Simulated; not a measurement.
Bonds to the group Y in Y-Bi(OH)2. All species are isolated molecules in the gas phase. Each species was relaxed from one start; no search for lower structures was made at this level. In the def2 sets, heavy atoms carry core potentials. Strings in code marks are SMILES.

The numbers are results of B3LYP-D3(BJ)/def2-TZVP // PBE0-D3(BJ)/def2-SVP, not measurements. All candidates: neutral, multiplicity 1. B3LYP has the VWN-RPA correlation part, as in Gaussian.

```
Quantity                                  Result
--------------------------------------  --------
HOMO                                    -6.53 eV
HOMO–LUMO gap                            5.31 eV
vertical ionisation energy (Delta-SCF)   8.49 eV
```

Task: Which member has these values?
A) `[OH][Bi]([OH])[CH2]C(F)(F)F`
B) `C=C[CH2][Bi]([OH])[OH]`
C) `[CH3][Bi]([OH])[OH]` (O–Bi–O–H torsion 65°, O–Bi–O–H torsion -65°)
D) `C=[CH][Bi]([OH])[OH]`

Result: B, `C=C[CH2][Bi]([OH])[OH]`. The others give `C=[CH][Bi]([OH])[OH]`: -7.29 eV, 5.80 eV, 9.40 eV; `[CH3][Bi]([OH])[OH]` (O–Bi–O–H torsion 65°, O–Bi–O–H torsion -65°): -7.47 eV, 6.46 eV, 9.69 eV; `[OH][Bi]([OH])[CH2]C(F)(F)F`: -7.62 eV, 6.13 eV, 9.75 eV
